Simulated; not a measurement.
`[CH3][Hf]([F])([F])[F]` and `C[NH][Hf]([F])([F])[F]` differ in one atom or group.

PBE0-D4/def2-TZVP geometries, multiplicity 1. Each molecule was computed in one conformer, which needn't be the lowest.

Elements past krypton have def2 core potentials.

```json
{"property": "HOMO–LUMO gap (PBE/def2-TZVPP) / eV", "`[CH3][Hf]([F])([F])[F]`": "5.60"}
{"property": "ideal-gas entropy at 298 K and 1 bar (rigid rotor, harmonic PBE0-D4/def2-TZVP) / J/(mol·K)", "`[CH3][Hf]([F])([F])[F]`": "367"}
{"property": "zero-point energy (PBE0-D4/def2-TZVP) / kJ/mol", "`[CH3][Hf]([F])([F])[F]`": "105.7"}
{"property": "HOMO–LUMO gap (ωB97M-V/def2-TZVPP) / eV", "`[CH3][Hf]([F])([F])[F]`": "11.36"}
{"property": "size of the dipole moment (ωB97M-V/def2-TZVPP) / D", "`[CH3][Hf]([F])([F])[F]`": "0.87"}
{"property": "HOMO energy (B3LYP/def2-TZVPP) / eV", "`[CH3][Hf]([F])([F])[F]`": "-8.28"}
```

Question: What does the change do to each property? (Estimate.)

Answer: the program gave:
| property | `C[NH][Hf]([F])([F])[F]` | shift |
| --- | --- | --- |
| HOMO–LUMO gap (PBE/def2-TZVPP) / eV | 4.66 | -0.94 |
| ideal-gas entropy at 298 K and 1 bar (rigid rotor, harmonic PBE0-D4/def2-TZVP) / J/(mol·K) | 411 | 44 |
| zero-point energy (PBE0-D4/def2-TZVP) / kJ/mol | 155.4 | 49.7 |
| HOMO–LUMO gap (ωB97M-V/def2-TZVPP) / eV | 10.45 | -0.91 |
| size of the dipole moment (ωB97M-V/def2-TZVPP) / D | 2.53 | 1.66 |
| HOMO energy (B3LYP/def2-TZVPP) / eV | -7.22 | 1.06 |

With PBE0 the HOMO rises by 1.07 eV and the LUMO rises by 0.05 eV, so the gap narrows by about 1.02 eV. PBE moves the HOMO by 1.09 eV and ωB97M-V by 1.01 eV. The zero-point energy changes by 49.7 kJ/mol with +6 modes. Dipoles are sizes alone; their direction can turn. Modes under 60 cm⁻¹, often nearly free rotors, make the harmonic entropy too high.

B3LYP here is the variant with VWN-RPA as its local correlation; programs differ in this.

Positive LUMOs are unbound, so they and the gaps depend on the basis.

Wall times of runs on species here (8 to 10 atoms): PBE0-D4/def2-TZVPP single point (2 runs), 1.9 to 3.4 s each; B97M-V/def2-TZVPP single point (2 runs), 7 to 11 s each; wB97M-V/def2-TZVPP single point (2 runs), 8.5 to 14 s each; PBE0-D4/def2-TZVP relaxation (2 runs), 16 to 79 s each; PBE0-D4/def2-TZVP vibrational analysis (2 runs), 71 s to 2.5 min each. They ran on 4 threads of Arm Neoverse V2. The hosts were shared, and the program was a development build.
